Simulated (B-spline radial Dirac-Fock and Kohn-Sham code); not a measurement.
Fm³⁰⁺: scattering cross sections and density moments

System: the Fm³⁰⁺ ion, configuration [Xe] 4f14 5d2.

Calculated with an atomic code on a B-spline grid, using relativistic Hartree-Fock (Dirac-Fock) wave functions, averaged over the configuration.

| Item | Value |
| --- | --- |
| Sum of ⟨r⟩ | 18.25 bohr |
| Sum of ⟨r²⟩ | 7.618 bohr² |
| Sum of ⟨1/r⟩ | 888.24 per bohr |
| Langevin diamagnetic susceptibility | -6.03 × 10⁻⁶ cm³/mol |
| Lamb shielding (α²/3)Σ⟨1/r⟩ | 15770 ppm |

Coherent scattering is the Thomson cross section weighted by f₀², without anomalous dispersion; incoherent scattering is Klein-Nishina weighted by S. The Lamb formula is the non-relativistic shielding expression. Electron correlation is left out. A dash stands where the photon energy is too low for the impulse approximation behind that column.

```tsv
hν (keV)	coherent (b)	incoherent (b)	incoherent per electron (b)
1	3243	–	–
2	3193	–	–
8.0478	2449	4.463	0.0638
17.4793	1356	11.13	0.159
20	1173	12.53	0.179
50	354.6	22.15	0.316
200	36.52	24.89	0.356
1000	1.857	14.50	0.207
```

Incoherent scattering overtakes coherent scattering between 200 and 1000 keV.
